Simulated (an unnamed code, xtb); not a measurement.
One start relaxed at several levels (xtb for GFN2-xTB, else the unnamed code in def2-TZVP; the unnamed code runs restricted): TiF2Cl2, start shape: square pyramidal with the centre at the apex.

```xyz
5

Ti     0.1626     0.5833     0.5062
F     -0.2110     1.3996    -1.3854
F     -1.9128     0.3305     0.3930
Cl    -0.0467    -1.8021     1.3166
Cl     2.0080    -0.5113    -0.8306
```
Charge 0, spin multiplicity 1.

The start has about Cs symmetry, which a relaxation tends to keep; saddle points are then followed down their imaginary modes, and whether a run stops on one can hang on numerical noise. Bonds are judged by distance (1.2 times the sum of covalent radii, 1.32 for bridging hydrogen, 1.5 where pieces are held stiffly; atoms across a flat four-ring of two O, N, S or halogen bridges, and doubly bridged s-block atoms, are not joined).

```
level                first stationary point  lowering from it (kcal/mol)          final structure  point group  Cl–Ti bonds (Å)  F–Ti bonds (Å)  lowest mode (cm⁻¹)  rough cost (core-s, shared machine)
------------  -----------------------------  ---------------------------  -----------------------  -----------  ---------------  --------------  ------------------  -----------------------------------
GFN2-xTB      first-order saddle, 138i cm⁻¹                         47.0  same bonds, tetrahedral          C2v            2.112  1.691 to 1.692                 138                                    -
PBE           first-order saddle, 163i cm⁻¹                         53.4  same bonds, tetrahedral          C2v   2.188 to 2.189           1.755                 120                                  400
B3LYP (VWN5)                            ___                          ___  same bonds, tetrahedral          C2v              ___             ___                 ___                                  700
```

### Question
Estimate the withheld B3LYP (VWN5) entries.

### Answer

- B3LYP (VWN5), first stationary point: first-order saddle, 168i cm⁻¹
- B3LYP (VWN5), lowering from it (kcal/mol): 55.9
- B3LYP (VWN5), Cl–Ti bonds (Å): 2.186
- B3LYP (VWN5), F–Ti bonds (Å): 1.747
- B3LYP (VWN5), lowest mode (cm⁻¹): 125
